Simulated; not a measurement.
H$_{7}$Ge$_{3}$, charge +1, singlet, geometry from GFN2-xTB (a state made from the parent by changing its charge), atoms displaced at random by about 0.08 Å a coordinate; B3LYP/STO-3G, gradient.

The input:
Input:
```yaml
crystal:
  periodic: [false, false, false]
  atoms:
    - {symbol: Ge, position_ang: [2.09754605, 0.46643117, -0.14829039]}
    - {symbol: Ge, position_ang: [0.12128271, -0.90044825, -0.29672251]}
    - {symbol: Ge, position_ang: [-2.15258858, 0.36140740, 0.19624671]}
    - {symbol: H, position_ang: [3.23114971, 0.61516693, 1.06147992]}
    - {symbol: H, position_ang: [2.71943590, 1.59184524, -1.19822440]}
    - {symbol: H, position_ang: [0.22908392, -1.14038497, -1.78907918]}
    - {symbol: H, position_ang: [0.59482235, -2.04779109, 0.55693466]}
    - {symbol: H, position_ang: [-3.23547919, -0.74954918, 0.20254645]}
    - {symbol: H, position_ang: [-2.34192975, 1.39163384, -0.33170197]}
    - {symbol: H, position_ang: [-1.83215327, 0.65491664, 1.88169218]}
basis:
  gaussian:
    orbitals: STO-3G
hamiltonian:
  xc: b3lyp
total_charge: 1
output: {forces: true}
```

Problem. Predict the main parts of the log of this run.

Solution. 
```
Functional definition: B3LYP
627 factors; integrals over basis functions are off by at most 3.8e-5 eV
mean field evaluation 1: about -167696.8399 eV, gradient 5.4e1 eV
mean field evaluation 2: about -167700.6656 eV, gradient 3.5e1 eV
mean field evaluation 4: about -167705.5557 eV, gradient 3.6e0 eV
mean field evaluation 8: about -167705.5844 eV, gradient 4.0e-2 eV
mean field -167705.58439567 eV, -6163.0665516128 hartree, gradient 6.4e-5 eV, S^2 0.000000; 0 other end points of the search recorded, 0 dependent functions left out
the calculation of the forces begins
reference -167705.58461128 eV, -6163.0665595366 hartree; 51, 51 occupied and 10, 10 virtual orbitals, 627 factors
Total energy: -167705.58461128 eV, -6163.0665595366 hartree
Atom 0 at     2.097546     0.466431    -0.148290 Å, force     1.970602     1.926719     0.424553 eV/Å
Atom 1 at     0.121283    -0.900448    -0.296723 Å, force     0.803337     0.764974    -0.762561 eV/Å
Atom 2 at    -2.152589     0.361407     0.196247 Å, force     1.722074    -6.500708     6.507565 eV/Å
Atom 3 at     3.231150     0.615167     1.061480 Å, force    -2.331025    -0.585443    -2.193553 eV/Å
Atom 4 at     2.719436     1.591845    -1.198224 Å, force    -1.442228    -2.267689     1.778211 eV/Å
Atom 5 at     0.229084    -1.140385    -1.789079 Å, force    -0.254137     0.028786     1.856318 eV/Å
Atom 6 at     0.594822    -2.047791     0.556935 Å, force    -0.934040     1.329948    -1.037096 eV/Å
Atom 7 at    -3.235479    -0.749549     0.202546 Å, force     1.735481     1.506188    -0.201869 eV/Å
Atom 8 at    -2.341930     1.391634    -0.331702 Å, force    -0.506186     4.415598    -2.755115 eV/Å
Atom 9 at    -1.832153     0.654917     1.881692 Å, force    -0.763877    -0.618371    -3.616453 eV/Å
Dipole moment:     0.825827     0.149999    -0.063441 e Å
```
